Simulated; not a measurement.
Ionisation ladder of mendelevium, from Md LXVII to Md LXXXVIII. Each ion is in the ground configuration listed by NIST, and IE = E(next ion) - E(this ion). All-electron calculation, scalar-relativistic Kohn-Sham, PBEsol, spin-polarised, spherical densities, finite nucleus; open shells are filled with parallel spins first (spin-orbit coupling, left out, can overturn this in heavy ions); Fermi nuclear charge, rms radius 5.89 fm (estimated from 0.836 A^(1/3) + 0.57 fm). Program: a radial shooting solver on a logarithmic mesh with Libxc functionals.

species          configuration  E (hartree)  IE, Delta-SCF (eV)  -e(HOMO) (eV)     HOMO  <r> HOMO (bohr)  IE, NIST (eV)    kind  error (eV)
Md LXVII     [Ar] 3d10 4s2 4p5  -31782.5844              4933.9         4896.6  4p down            0.266           4800  theory      +133.9
Md LXVIII    [Ar] 3d10 4s2 4p4  -31601.2670              5015.9         4979.3  4p down            0.265           4890  theory      +125.9
Md LXIX      [Ar] 3d10 4s2 4p3  -31416.9375              5122.1         5083.6    4p up            0.264           4970  theory      +152.1
Md LXX       [Ar] 3d10 4s2 4p2  -31228.7046              5206.8         5168.6    4p up            0.263           5580  theory      -373.2
Md LXXI      [Ar] 3d10 4s2 4p1  -31037.3594              5290.1         5252.7    4p up            0.262           5680  theory      -389.9
Md LXXII         [Ar] 3d10 4s2  -30842.9530              5964.5         5925.4       4s            0.248           5930  theory       +34.5
Md LXXIII        [Ar] 3d10 4s1  -30623.7622              6062.3         6022.8    4s up            0.247           6030  theory       +32.3
Md LXXIV             [Ar] 3d10  -30400.9767              9560.8         9472.4       3d            0.119           9430  theory      +130.8
Md LXXV               [Ar] 3d9  -30049.6256              9751.8         9663.1  3d down            0.118           9620  theory      +131.8
Md LXXVI              [Ar] 3d8  -29691.2525              9943.7         9854.6  3d down            0.118           9810  theory      +133.7
Md LXXVII             [Ar] 3d7  -29325.8280             10136.2        10046.8  3d down            0.117          10020  theory      +116.2
Md LXXVIII            [Ar] 3d6  -28953.3301             10329.0        10239.5  3d down            0.116          10220  theory      +109.0
Md LXXIX              [Ar] 3d5  -28573.7481             10577.0        10484.4    3d up            0.116          10410  theory      +167.0
Md LXXX               [Ar] 3d4  -28185.0514             10776.3        10683.2    3d up            0.115          10930  theory      -153.7
Md LXXXI              [Ar] 3d3  -27789.0295             10976.4        10882.9    3d up            0.114          11130  theory      -153.6
Md LXXXII             [Ar] 3d2  -27385.6541             11177.1        11083.3    3d up            0.114          11350  theory      -172.9
Md LXXXIII            [Ar] 3d1  -26974.9049             11377.9        11284.1    3d up            0.113          11560  theory      -182.1
Md LXXXIV                 [Ar]  -26556.7732             12552.3        12472.7       3p            0.126          12130  theory      +422.3
Md LXXXV          [Ne] 3s2 3p5  -26095.4864             12731.0        12651.9  3p down            0.125          12310  theory      +421.0
Md LXXXVI         [Ne] 3s2 3p4  -25627.6311             12906.3        12828.9  3p down            0.125          12500  theory      +406.3
Md LXXXVII        [Ne] 3s2 3p3  -25153.3318             13137.4        13054.8    3p up            0.124          12680  theory      +457.4
Md LXXXVIII       [Ne] 3s2 3p2  -24670.5416             13319.2        13237.0    3p up            0.124          14560  theory     -1240.8

Reference values: NIST Atomic Spectra Database (exp. = measured, semi-emp. = semi-empirical, theory = theoretical value adopted there). The ionisation energy per charge of the ion left behind rises most, in proportion, at Md LXXIV ([Ar] 3d10), from 83.045 to 129.20 eV. Open shells are spherical and high-spin; term and fine-structure splittings are not resolved. Spin-orbit splitting is averaged out at the scalar-relativistic level.

Timing: 23 timed runs behind this needed 0.1 to 0.18 s of wall time each (median 0.13 s), on one thread (processor not recorded).
